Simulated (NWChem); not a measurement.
System: C₂H₄O₂Si; SMILES C1=CO[SiH2]O1

NWChem input:

```
start job
memory heap 200 mb stack 900 mb global 1100 mb
geometry units angstroms noautosym nocenter noautoz
  C      0.000000    -0.668075     1.280365
  C      0.000000     0.668075     1.280365
  O      0.000000     1.262306     0.020077
  Si     0.000000     0.000000    -1.103577
  O      0.000000    -1.262306     0.020077
  H      0.000000    -1.342884     2.124703
  H      0.000000     1.342884     2.124703
  H     -1.215325     0.000000    -1.954604
  H      1.215325     0.000000    -1.954604
end
basis spherical
  * library pcsseg-1
end
dft
  xc slater vwn_5
  iterations 150
end
property
  shielding 5 1 3 4 6 8
end
task dft property
```

Output (shortened):

```
             Northwest Computational Chemistry Package (NWChem) 7.3.0
             --------------------------------------------------------

                             Geometry "geometry" -> ""
                             -------------------------

 Output coordinates in angstroms (scale by  1.889725989 to convert to a.u.)

  No.       Tag          Charge          X              Y              Z
 ---- ---------------- ---------- -------------- -------------- --------------
    1 C                    6.0000     0.00000000    -0.66807500     1.28036500
    2 C                    6.0000     0.00000000     0.66807500     1.28036500
    3 O                    8.0000     0.00000000     1.26230600     0.02007700
    4 Si                  14.0000     0.00000000     0.00000000    -1.10357700
    5 O                    8.0000     0.00000000    -1.26230600     0.02007700
    6 H                    1.0000     0.00000000    -1.34288400     2.12470300
    7 H                    1.0000     0.00000000     1.34288400     2.12470300
    8 H                    1.0000    -1.21532500     0.00000000    -1.95460400
    9 H                    1.0000     1.21532500     0.00000000    -1.95460400

 Effective nuclear repulsion energy (a.u.)     232.6877479529

                              NWChem Property Module
                              ----------------------

  itol2e modified to match energy
  convergence criterion.

                                 NWChem DFT Module
                                 -----------------

 Summary of "ao basis" -> "ao basis" (spherical)
 ------------------------------------------------------------------------------
       Tag                 Description            Shells   Functions and Types
 ---------------- ------------------------------  ------  ---------------------
 C                          pcsseg-1                 7       17   3s3p1d
 O                          pcsseg-1                 7       17   3s3p1d
 Si                         pcsseg-1                10       24   4s5p1d
 H                          pcsseg-1                 3        5   2s1p

  itol2e modified to match energy
  convergence criterion.

            General Information
            -------------------
          SCF calculation type: DFT
          Wavefunction type:  closed shell.
          No. of atoms     :     9
          No. of electrons :    46
           Alpha electrons :    23
            Beta electrons :    23
          Charge           :     0
          Spin multiplicity:     1
          Use of symmetry is: off; symmetry adaption is: off
          Maximum number of iterations: 150
          AO basis - number of functions:   112
                     number of shells:    50
          Convergence on energy requested:  1.00D-07
          Convergence on density requested:  1.00D-05
          Convergence on gradient requested:  5.00D-04

              XC Information
              --------------
                        Slater Exchange Functional  1.000 local
                      VWN V Correlation Functional  1.000 local

             Grid Information
             ----------------
          Grid used for XC integration:  fine
          Radial quadrature: Mura-Knowles
          Angular quadrature: Lebedev.
          Tag              B.-S. Rad. Rad. Pts. Rad. Cut. Ang. Pts.
          ---              ---------- --------- --------- ---------
          C                   0.70       70          11.0       590
          O                   0.60       70          10.0       590
          Si                  1.10      123          11.0       770
          H                   0.35       60          12.0       590
          Grid pruning is: on
          Number of quadrature shells:   643
          Spatial weights used:  Erf1

      Superposition of Atomic Density Guess
      -------------------------------------

 Sum of atomic energies:        -515.60773832

      Non-variational initial energy
      ------------------------------

 Total energy =    -518.035304
 1-e energy   =   -1171.824086
 2-e energy   =     421.101034
 HOMO         =      -0.241646
 LUMO         =       0.041738

   convergence    iter        energy       DeltaE   RMS-Dens  Diis-err
 ---------------- ----- ----------------- --------- --------- ---------
 d= 0,ls=0.0,diis     1   -515.5007399791 -7.48D+02  1.56D-02  1.78D+00
 d= 0,ls=0.0,diis     2   -515.3026388833  1.98D-01  1.24D-02  3.45D+00
 d= 0,ls=0.0,diis     3   -515.5853978317 -2.83D-01  3.32D-03  4.97D-01
 d= 0,ls=0.0,diis     4   -515.6257613632 -4.04D-02  9.98D-04  1.12D-02
 d= 0,ls=0.0,diis     5   -515.6270007285 -1.24D-03  2.73D-04  1.03D-03
  Resetting Diis
 d= 0,ls=0.0,diis     6   -515.6271161103 -1.15D-04  4.17D-05  1.87D-05
 d= 0,ls=0.0,diis     7   -515.6271177362 -1.63D-06  3.51D-05  6.50D-06
 d= 0,ls=0.0,diis     8   -515.6271166428  1.09D-06  2.10D-05  1.53D-05
 d= 0,ls=0.0,diis     9   -515.6271185147 -1.87D-06  3.08D-06  3.80D-07
 d= 0,ls=0.0,diis    10   -515.6271185460 -3.12D-08  3.92D-07  2.95D-09

[...]

          -----------------------------------------
          Chemical Shielding Tensors (GIAO, in ppm)
          -----------------------------------------

                                NWChem CPHF Module
                                ------------------

  scftype          =     RHF
  nclosed          =       23
  nopen            =        0
  variables        =     2047
  # of vectors     =        3
  tolerance        = 0.10D-03
  level shift      = 0.00D+00
  max iterations   =       50
  max subspace     =       30

 SCF residual:    1.3811795293717509E-005

Iterative solution of linear equations
  No. of variables     2047
  No. of equations        3
  Maximum subspace       30
        Iterations       50
       Convergence  1.0D-04

   iter   nsub   residual    time
   ----  ------  --------  ---------
     1      3    1.02D-05      61.6

      Atom:    1  C
        Diamagnetic
    232.7094      0.0000     -0.0000
      0.0000    262.0229      3.6377
     -0.0000      3.6377    262.5512

        Paramagnetic
   -136.1216     -0.0000     -0.0000
     -0.0000   -199.3739     30.8236
     -0.0000     30.8236   -307.0975

        Total Shielding Tensor
     96.5878      0.0000     -0.0000
      0.0000     62.6490     34.4613
     -0.0000     34.4613    -44.5463

           isotropic =      38.2302
          anisotropy =      87.5364

          Principal Components and Axis System
                 1           2           3
               96.5878     72.7717    -54.6690

      1         1.0000     -0.0000      0.0000
      2         0.0000      0.9595     -0.2818
      3         0.0000      0.2818      0.9595

      Atom:    2  O
        Diamagnetic
    373.7926     -0.0000     -0.0000
     -0.0000    391.2761      4.0424
     -0.0000      4.0424    413.2572

        Paramagnetic
   -120.4560     -0.0000      0.0000
     -0.0000   -166.0273    -56.3508
      0.0000    -56.3508   -242.0467

        Total Shielding Tensor
    253.3366     -0.0000      0.0000
     -0.0000    225.2488    -52.3084
      0.0000    -52.3084    171.2104

           isotropic =     216.5986
          anisotropy =      60.7582

          Principal Components and Axis System
                 1           2           3
              257.1041    253.3366    139.3552

      1        -0.0000      1.0000     -0.0000
      2         0.8541      0.0000      0.5201
      3        -0.5201     -0.0000      0.8541

      Atom:    3  Si
        Diamagnetic
    875.1685     -0.0000      0.0000
     -0.0000    882.8356     -0.0000
      0.0000     -0.0000    884.7284

        Paramagnetic
   -580.9976      0.0000      0.0000
      0.0000   -539.8191      0.0000
      0.0000      0.0000   -621.5848

        Total Shielding Tensor
    294.1709      0.0000      0.0000
      0.0000    343.0166      0.0000
      0.0000      0.0000    263.1436

           isotropic =     300.1103
          anisotropy =      64.3593

          Principal Components and Axis System
                 1           2           3
              343.0166    294.1709    263.1436

      1         0.0000      1.0000     -0.0000
      2         1.0000     -0.0000     -0.0000
      3         0.0000      0.0000      1.0000

      Atom:    4  H
        Diamagnetic
     20.6760      0.0000     -0.0000
      0.0000     30.1576     -8.2378
     -0.0000     -8.2378     37.1595

        Paramagnetic
      2.1048     -0.0000      0.0000
     -0.0000     -5.3999      8.8566
      0.0000      8.8566    -11.9991

        Total Shielding Tensor
     22.7809      0.0000     -0.0000
      0.0000     24.7576      0.6188
     -0.0000      0.6188     25.1605

           isotropic =      24.2330
          anisotropy =       2.0653

          Principal Components and Axis System
                 1           2           3
               25.6098     24.3083     22.7809

      1         0.0000      0.0000      1.0000
      2         0.5876      0.8092     -0.0000
      3         0.8092     -0.5876      0.0000

      Atom:    5  H
        Diamagnetic
     31.5762      0.0000      7.9940
      0.0000     22.8946     -0.0000
      7.9940     -0.0000     29.6594

        Paramagnetic
     -5.2919      0.0000     -3.6840
      0.0000     -0.5180      0.0000
     -3.6840      0.0000     -4.0919

        Total Shielding Tensor
     26.2843      0.0000      4.3100
      0.0000     22.3766      0.0000
      4.3100      0.0000     25.5675

           isotropic =      24.7428
          anisotropy =       8.2619

          Principal Components and Axis System
                 1           2           3
               30.2508     22.3766     21.6011

      1         0.7358     -0.0000     -0.6772
      2         0.0000      1.0000     -0.0000
      3         0.6772     -0.0000      0.7358
```

Level: LDA (Slater exchange, VWN5)/pcSseg-1, GIAO. Coordinates come from a B3LYP/6-31G* (spherical d) optimisation. The output numbers the shielded atoms by their place in the input's list. The printed shielding anisotropy is the first printed principal value minus the mean of the other two.
